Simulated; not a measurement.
Reactions of C3H7NO (`C=NC(C)O`).

Calculated with an electronic-structure code (gas phase, PBE0-D4/def2-TZVP geometries, no zero-point term in ΔE). CBS: MP2 limit from def2 TZ/QZ plus the TZ coupled-cluster correction, frozen cores. This one scheme is used for every species. DFT in def2-TZVPP. For Se outer-core shells are correlated without core-valence functions, which leaves a few kJ/mol of doubt a bond. Scalar relativity is left out up to krypton. Each species was taken in one conformer, which may not be the lowest.

```json
{"reaction": "`C=NC(C)O` + H₂ → `CCO` + `C=N`", "HF/CBS(def2) (kJ/mol)": "-62", "B2PLYP (kJ/mol)": "-44", "CCSD(T)/CBS(def2) (kJ/mol)": "-39"}
{"reaction": "`C=NC(C)O` → `CN(C)C=O`", "HF/CBS(def2) (kJ/mol)": "-73", "B2PLYP (kJ/mol)": "-81", "CCSD(T)/CBS(def2) (kJ/mol)": "-66"}
{"reaction": "`C=NC(C)O` + `OB(F)F` → `COB(F)F` + `C=NCO`", "HF/CBS(def2) (kJ/mol)": "59", "B2PLYP (kJ/mol)": "69", "CCSD(T)/CBS(def2) (kJ/mol)": "76"}
{"reaction": "`C=NC(C)O` → `COCC=N`", "HF/CBS(def2) (kJ/mol)": "40", "B2PLYP (kJ/mol)": "45", "CCSD(T)/CBS(def2) (kJ/mol)": "49"}
{"reaction": "`C=NC(C)O` + H₂O → `C=NC(O)O` + CH₄", "HF/CBS(def2) (kJ/mol)": "-8", "B2PLYP (kJ/mol)": "-5", "CCSD(T)/CBS(def2) (kJ/mol)": "6"}
{"reaction": "`C=NC(C)O` + `C[NH][AlH2]` → `C[N](C)[AlH2]` + `C=NCO`", "HF/CBS(def2) (kJ/mol)": "48", "B2PLYP (kJ/mol)": "47", "CCSD(T)/CBS(def2) (kJ/mol)": "50"}
{"reaction": "`C=NC(C)O` + H₂Se → `CC(O)[SeH]` + `C=N`", "HF/CBS(def2) (kJ/mol)": "33", "B2PLYP (kJ/mol)": "25", "CCSD(T)/CBS(def2) (kJ/mol)": "22"}
```

Largest T1 diagnostic: 0.014, for `CN(C)C=O`.

Wall times of runs on species here (2 to 12 atoms): PBE0-D4/def2-TZVPP single point (16 runs), 0.05 to 6 s each; PBE0-D4/def2-TZVP vibrational analysis (13 runs), 0.15 s to 5.2 min each. They ran on 2 to 4 threads of various AMD EPYC, Arm Neoverse and Intel Xeon processors (where recorded). Some hosts were shared, and the program was a development build.
